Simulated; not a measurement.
CH5NSi, SMILES `C[Si]N` (charge 0, multiplicity 3).

Z-matrix (Å, degrees):
```
Si
N 1 1.7333
H 2 1.0094 1 121.05
H 2 1.0096 3 110.89 1 151.08
C 1 1.9102 2 116.13 3 -106.07
H 5 1.0899 1 109.27 2 179.50
H 5 1.0914 6 109.01 1 120.24
H 5 1.0914 6 108.99 7 119.39
```
Charge 0, spin multiplicity 3.

Give the CASSCF energy and the corrected energy for frozen-core fic-MRCISD+Q@CASSCF(2e,2o)/cc-pVTZ // B3LYP-D3(BJ)/def2-TZVP.


A triplet with two electrons in two orbitals is a single configuration, so both active orbitals are singly occupied by construction and CASSCF equals ROHF here. The CASSCF energy comes out as -384.1629 Ha and the corrected energy is -384.6761 Ha. The weight of the reference is 0.879.
